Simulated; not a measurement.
All-electron atom: Rf III in [Rn] 5f14 7s2.

Calculated with a radial shooting solver on a logarithmic mesh with Libxc functionals: scalar-relativistic Kohn-Sham, LB94 model potential, spin-polarised, spherical densities, finite nucleus; Fermi nuclear charge, rms radius 5.95 fm (estimated from 0.836 A^(1/3) + 0.57 fm).

Energy parts (eV):
| part | energy |
|---|---|
| kinetic | 1312278.70 |
| electron-nucleus | -2723426.14 |
| Hartree | 380668.03 |
(The LB94 potential has no energy functional, so no total or exchange-correlation energy is given.)

Orbitals (lengths in bohr, moments of r in powers of bohr):
1s: occ. 2; eigenvalue (eV) -158140.5; <r^2> 0.0001806; <r> 0.01122
2s: occ. 2; eigenvalue (eV) -31120.84; <r^2> 0.002651; <r> 0.04704
2p: occ. 6; eigenvalue (eV) -24529.18; <r^2> 0.002568; <r> 0.04569
3s: occ. 2; eigenvalue (eV) -8180.639; <r^2> 0.01708; <r> 0.1220
3p: occ. 6; eigenvalue (eV) -6400.545; <r^2> 0.01942; <r> 0.1293
3d: occ. 10; eigenvalue (eV) -5142.012; <r^2> 0.01639; <r> 0.1185
4s: occ. 2; eigenvalue (eV) -2250.038; <r^2> 0.07714; <r> 0.2615
4p: occ. 6; eigenvalue (eV) -1673.762; <r^2> 0.09373; <r> 0.2875
4d: occ. 10; eigenvalue (eV) -1194.678; <r^2> 0.1010; <r> 0.2966
4f: occ. 14; eigenvalue (eV) -722.5502; <r^2> 0.09358; <r> 0.2844
5s: occ. 2; eigenvalue (eV) -551.7598; <r^2> 0.3065; <r> 0.5233
5p: occ. 6; eigenvalue (eV) -362.9644; <r^2> 0.4029; <r> 0.5990
5d: occ. 10; eigenvalue (eV) -195.8388; <r^2> 0.5373; <r> 0.6881
6s: occ. 2; eigenvalue (eV) -104.3743; <r^2> 1.430; <r> 1.132
6p: occ. 6; eigenvalue (eV) -59.3999; <r^2> 2.286; <r> 1.427
5f: occ. 14; eigenvalue (eV) -43.9323; <r^2> 1.038; <r> 0.9314
7s: occ. 2; eigenvalue (eV) -25.7349; <r^2> 8.254; <r> 2.722
6d: occ. 0; eigenvalue (eV) -24.5208; <r^2> 5.153; <r> 2.122
7p: occ. 0; eigenvalue (eV) -17.3102; <r^2> 14.37; <r> 3.594
6f: occ. 0; eigenvalue (eV) -8.7039; <r^2> 28.32; <r> 5.014

The highest occupied level is 7s at -25.735 eV. The electron density at the nucleus is 1.955e+07 e/bohr^3 (large components only). Summed over all electrons, <r^2> = 59.39 bohr^2, which gives a Langevin (diamagnetic) susceptibility term of -47 x 10^-6 cm^3/mol. The density falls to 0.001 e/bohr^3 at r = 4.15 bohr.

The calculation behind this took 15 s on one thread (processor not recorded).
